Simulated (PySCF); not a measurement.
Structure with atom numbers: `[CH2:1]=[CH:2][CH2:3][AlH3-:4]`. Hydrogens are named by the atom that carries them. Ha(C1) is cis to C3; Hb(C1) is trans to C3.

Geometry: PBE0-D3(BJ)/def2-SVP; GIAO absolute shieldings from PySCF, gas phase, non-relativistic, averaged over equivalent atoms.

At PBE0/pcSseg-1 (115 basis functions, 6.9 s wall time on 1 thread of an Arm Neoverse V2, shared host):
| atoms | σ (ppm) |
| --- | --- |
| C2 | 24.0 |
| C1 | 89.5 |
| C3 | 157.8 |
| Al4 | 456.6 |
| H(C2) | 24.93 |
| Ha(C1) | 27.16 |
| Hb(C1) | 27.49 |
| H(Al4) | 27.74 |
| H(C3) | 30.32 |

Q: Estimate the result of repeating the calculation with B3LYP/pcSseg-2.

A: 
```
 atoms  σ at B3LYP/pcSseg-2  change
    C2                 12.6   -11.4
    C1                 84.9    -4.6
    C3                148.0    -9.8
   Al4                442.4   -14.2
 H(C2)                24.80   -0.13
Ha(C1)                27.27   +0.11
Hb(C1)                27.57   +0.08
H(Al4)                27.89   +0.15
 H(C3)                30.26   -0.06
```

The largest change is at Al4 (aluminium bonded to C, 3 H). Cost: 263 basis functions, 22 s wall time on 1 thread of an Arm Neoverse V2, shared host. The order of the carbon signals is the same at both levels.
